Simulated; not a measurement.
H2BClSi, SMILES `B[Si]Cl` (charge 0, multiplicity 3).

Cartesian coordinates (Å):
```xyz
5

B     -0.8414     0.0143     0.0089
Si     0.8934    -0.6295    -0.5631
Cl     2.6031     0.2091     0.1998
H     -0.8421     0.9015     0.8082
H     -1.8130    -0.4955    -0.4538
```
Charge 0, spin multiplicity 3.

Frozen-core energies in 6-31g from the program at a geometry from PBE0-D3(BJ)/def2-TZVP; the HF reference has <S^2> = 2.00 and the T1 diagnostic is 0.026.

| level | energy (Ha) |
|---|---|
| HF | -774.14562 |
| MP2 | -774.26709 |
| CCSD | -774.29559 |

**Question.** Estimate the energies of CCSD(T), CCSDT and CCSDT(Q), and give each level's difference from CCSDT(Q).

**Answer.** 
```
level     energy (Ha)  difference from CCSDT(Q) (mHa)
--------  -----------  ------------------------------
MP2        -774.26709                           33.60
CCSD       -774.29559                            5.10
CCSD(T)    -774.29952                            1.16
CCSDT      -774.30056                            0.12
CCSDT(Q)   -774.30068                            0.00
```
